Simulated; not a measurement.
Consider the formal exchange of groups at a B–O bond: `BO[SiH](S)Cl` + `BCO[SiH3]` → `BC(B)O[SiH3]` + `O[SiH](S)Cl`.

Program: an electronic-structure code. Geometries: PBE0-D4/def2-TZVP. ΔE: electronic, gas phase. CCSD(T)/CBS adds triple-zeta CCSD(T) − MP2 to the extrapolated MP2 energy (def2 sets, frozen cores). DFT in def2-TZVPP. B3LYP here is the variant with VWN-RPA as its local correlation; programs differ in this. Each species was taken in one conformer, which may not be the lowest.

`BO[SiH](S)Cl`:

Z-matrix (Å, degrees):
```
Si
O 1 1.635
Cl 1 2.046 2 111.7
S 1 2.115 2 104.9 3 -120.9
H 1 1.473 2 108.4 3 117.5
B 2 1.352 1 138.3 3 7.3
H 4 1.345 1 92.9 2 175.1
H 6 1.199 2 120.1 1 -2.0
H 6 1.197 2 117.3 1 178.2
```

`BCO[SiH3]`:

Cartesian coordinates in Å:
```
B -0.844 0.156 -1.974
C 0.056 0.256 -0.720
O -0.441 -0.384 0.438
Si 0.386 -0.371 1.858
H -0.457 0.686 -2.975
H -1.888 -0.424 -1.962
H 1.053 -0.138 -0.996
H 0.244 1.330 -0.532
H -0.432 -1.128 2.833
H 0.600 1.026 2.333
H 1.724 -1.009 1.697
```

`BC(B)O[SiH3]`:

```xyz
13

B     0.731    0.588    1.325
C     0.203    0.518   -0.127
B     0.081    1.966   -0.673
O    -0.908   -0.311   -0.405
Si   -0.811   -1.951   -0.350
H     1.767    1.142    1.537
H     0.096    0.123    2.224
H     1.105    0.238   -0.731
H    -0.929    2.319   -1.200
H     1.018    2.700   -0.578
H    -2.177   -2.465   -0.598
H    -0.305   -2.418    0.971
H     0.129   -2.448   -1.394
```

`O[SiH](S)Cl`:

Cartesian coordinates in Å:
```
O 0.780 -0.286 -1.467
Si 0.357 -0.226 0.104
S -1.764 -0.306 0.234
Cl 1.002 1.493 1.025
H 0.385 0.352 -2.065
H 1.045 -1.354 0.751
H -1.806 0.326 1.418
```

| level | ΔE (kcal/mol) | difference from CCSD(T)/CBS |
| --- | --- | --- |
| PBE-D4 | 24.7 | -2.6 |
| B3LYP-D4 | 28.4 | 1.1 |
| ωB97X-V | 27.3 | 0.0 |
| ωB97M-V | 27.0 | -0.3 |
| B2PLYP | 28.8 | 1.5 |
| PBE | 25.0 | -2.3 |
| PBE0 | 26.0 | -1.3 |
| B3LYP | 28.9 | 1.6 |
| HF/def2-TZVPP | 32.9 | 5.6 |
| MP2/def2-TZVPP | 27.8 | 0.5 |
| SCS-MP2/def2-TZVPP | 29.1 | 1.8 |
| CCSD/def2-TZVPP | 28.5 | 1.2 |
| MP2/def2-QZVPP | 27.5 | 0.2 |
| SCS-MP2/def2-QZVPP | 28.8 | 1.5 |
| HF/CBS(def2) | 33.1 | 5.8 |
| MP2/CBS(def2) | 27.2 | -0.1 |
| CCSD(T)/CBS | 27.3 | 0 |

Largest T1 diagnostic among the species: 0.013.

From PBE to PBE0 (25 % exact exchange), in def2-TZVPP and without D4, ΔE moves by +1.0 kcal/mol. In def2-TZVPP, CCSD(T) changes the Hartree–Fock value by −5.0 kcal/mol (the triples alone add −0.7 kcal/mol) and MP2 changes it by −5.1 kcal/mol.

CCSD(T)/CBS has its own doubt, a few kJ/mol and more with outer-core shells, so smaller differences from it don't rank the levels.

Wall times of runs on species here (7 to 13 atoms): PBE-D4/def2-TZVPP single point (4 runs), 0.95 to 3.1 s each on 2 to 4 threads; B3LYP-D4/def2-TZVPP single point (4 runs), 1.7 to 6 s each on 2 to 4 threads; B97M-V/def2-TZVPP single point (2 runs), 8 to 12 s each on 2 threads; wB97M-V/def2-TZVPP single point (4 runs), 3.8 to 15 s each on 2 to 4 threads; PBE0-D4/def2-TZVP relaxation (4 runs), 12 to 45 s each on 2 to 4 threads; PBE0-D4/def2-TZVP vibrational analysis (2 runs), 1.8 to 2.1 min each on 2 threads. They ran on various AMD EPYC, Arm Neoverse and Intel Xeon processors. The hosts were shared with other jobs. The program was a development build.
